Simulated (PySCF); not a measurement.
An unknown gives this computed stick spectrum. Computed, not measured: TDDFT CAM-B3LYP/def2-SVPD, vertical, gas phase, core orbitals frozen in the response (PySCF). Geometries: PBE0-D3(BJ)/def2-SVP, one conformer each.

| state | λ (nm) | f |
| --- | --- | --- |
| S1 | 223.3 | 0.098 |
| S2 | 211.1 | 0.083 |
| S3 | 205.2 | 0.0010 |
| S4 | 194.7 | 0.0016 |
| S5 | 192.3 | 0.017 |
| S6 | 181.0 | 0.0037 |
| S7 | 179.7 | 0.0056 |
| S8 | 175.4 | 0.469 |
| S9 | 174.0 | 0.017 |
| S10 | 170.0 | 0.0037 |

Triplets computed (Tamm–Dancoff): 3.71, 4.42, 5.71, 5.80 eV.

**Question.** Which structure fits?
A. `[SiH3]Cc1ccsc1`
B. `CSC1=CC=C[SiH2]1`
C. `FC1=CC[SiH2]C1`
D. `CN([SiH3])C1CC1`
E. `C=N[Si@H](C)CC`

**Answer.** A. Its S1 lies at 5.55 eV; the nearest of the others has S1 at 6.08 eV. S1 is HOMO→LUMO (89%). Löwdin shares by element: HOMO carbon 61% or more, sulfur 16% (atoms not listed hold the other 23%); LUMO carbon 52% or more, sulfur 21% (atoms not listed hold the other 27%). At the same level the other candidates give, for their lowest levels:
- `FC1=CC[SiH2]C1`: 192 nm (f 0.003); 180 nm (f 0.002); 178 nm (f 0.194); 164 nm (f 0.001); 161 nm (f 0.002); HOMO -8.34, LUMO 1.12 eV
- `CN([SiH3])C1CC1`: 204 nm (f 0.016); 188 nm (f 0.016); 182 nm (f 0.018); 177 nm (f 0.033); 171 nm (f 0.021); T1 5.88 eV; HOMO -7.81, LUMO 1.31 eV
- `CSC1=CC=C[SiH2]1`: 337 nm (f 0.153); 243 nm (f 0.000); 226 nm (f 0.006); 218 nm (f 0.001); 217 nm (f 0.001); T1 2.22 eV; HOMO -6.97, LUMO -0.46 eV
- `C=N[Si@H](C)CC`: 303 nm (f 0.000); 180 nm (f 0.004); 174 nm (f 0.108); 168 nm (f 0.022); 164 nm (f 0.068); T1 3.46 eV; HOMO -8.33, LUMO 0.45 eV

Conformer computed: `[SiH3:1][CH2:2][c:3]1[cH:4][cH:5][s:6][cH:7]1`: Si1–C2–C3–C4 -78°.

Time and hardware: 5 timed runs behind this (TDDFT CAM-B3LYP/def2-SVPD; inputs of 13 to 17 atoms) took 35 s to 2.6 min of wall time each (median 66 s), on one thread of AMD EPYC 9R45 (where recorded). Some hosts were shared with other jobs.
